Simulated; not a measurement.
The numbers below are computed, except where a source is named.
Hf3+, configuration [Xe] 4f14 5d1. Code: a radial shooting solver on a logarithmic mesh with Libxc functionals. Model: scalar-relativistic Kohn-Sham, BP86, spin-polarised, spherical densities, finite nucleus; open shells are filled with parallel spins first (spin-orbit coupling, left out, can overturn this in heavy ions); Fermi nuclear charge, rms radius 5.347 fm.

Unscreened Slater integrals over Kohn-Sham orbitals (eV). They are taken over the spin-up orbitals.

\begin{tabular}{lr}
integral & value \\ \hline
F0(5d,5d) & 12.794 \\
F2(5d,5d) & 6.7022 \\
F4(5d,5d) & 4.4253 \\
F0(5d,4f) & 16.396 \\
F2(5d,4f) & 3.8474 \\
F4(5d,4f) & 1.8336 \\
G1(5d,4f) & 1.7006 \\
G3(5d,4f) & 1.3936 \\
G5(5d,4f) & 1.0641 \\
F0(5d,5p) & 14.799 \\
F2(5d,5p) & 7.1380 \\
G1(5d,5p) & 8.3702 \\
G3(5d,5p) & 5.1559 \\
F0(5d,5s) & 15.385 \\
G2(5d,5s) & 5.1999 \\
F0(4f,4f) & 37.541 \\
F2(4f,4f) & 17.786 \\
F4(4f,4f) & 11.148 \\
F6(4f,4f) & 8.0170 \\
F0(4f,5p) & 22.447 \\
F2(4f,5p) & 7.3412 \\
G2(4f,5p) & 3.5709 \\
G4(4f,5p) & 2.7939 \\
F0(4f,5s) & 25.431 \\
G3(4f,5s) & 4.3675 \\
F0(5p,5p) & 18.494 \\
F2(5p,5p) & 9.9726 \\
F0(5p,5s) & 19.840 \\
G1(5p,5s) & 13.205 \\
F0(5s,5s) & 21.624 \\
\end{tabular}

Derived for the open shells (J is the average intra-shell exchange parameter used in DFT+U). 5d: Racah B = F2/49 - 5 F4/441 = 0.08661 eV, C = 35 F4/441 = 0.3512 eV, C/B = 4.06, F4/F2 = 0.660, J = (F2 + F4)/14 = 0.7948 eV.

Timing: the run behind this took 0.33 s of wall time on one thread (processor not recorded).
